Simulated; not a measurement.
## Which method gave which barrier?

Saddle point of CH6Cl2Si, singlet (CH₄Cl₂Si ([CH3][SiH]([Cl])[Cl]) + H₂ → SiH₂Cl₂ ([Cl][SiH2][Cl]) + CH₄; bonds formed: Si1–H7, C2–H6; bonds broken: Si1–C2, H6–H7), PBE0-D4/def2-TZVP structure:

Si1  (-0.584, 0.591, -0.410)
C2  (0.969, -0.609, 0.364)
Cl3  (-1.655, -0.190, -1.994)
Cl4  (-1.216, 2.163, 0.771)
H5  (0.451, 1.312, -1.189)
H6  (-0.399, -0.638, 0.606)
H7  (-1.479, -0.389, 0.566)
H8  (0.946, -1.444, 1.078)
H9  (1.592, 0.181, 0.786)
H10  (1.377, -0.977, -0.577)
(Å)

Program: an electronic-structure code. Basis: def2-TZVPP, with def2-QZVPP for the basis limit. Cores are frozen in the correlated methods. Extrapolation: Hartree–Fock as exp(−7.88 √X), correlation as X^−2.97. Four methods, as single points on the PBE0-D4 structures, gave these electronic barriers from the start structure: 2.847, 2.961, 3.275, 3.827 eV.

Q: The methods were, in alphabetical order, BHLYP-D4, BLYP-D4, HF, PBE0-D4. Which gave which? (A judgement: the text doesn't fix the answer.)

A: The calculation gives: PBE0-D4 2.847; BLYP-D4 2.961; BHLYP-D4 3.275; HF 3.827 eV. For comparison, CCSD(T) at an estimated basis limit (MP2 extrapolated from triple and quadruple zeta, plus CCSD(T) − MP2 in triple zeta) gives 3.112 eV.

T1 diagnostic: at most 0.010. The start structure is not quite a true minimum (one mode of 63i cm⁻¹).

Labels in which every atom is bracketed show which atoms are joined, not bond orders.

For scale, one of the runs: CCSD(T)/def2-TZVPP, 241 basis functions, launched by `dft run in.yaml --threads 4 --pin off --events-out ev --progress --plain --max-ram 9574MiB`. Time: 26 s of wall clock on 4 CPU threads of an AMD EPYC 9R45; the host was shared. Peak host memory: 4.3 GiB.
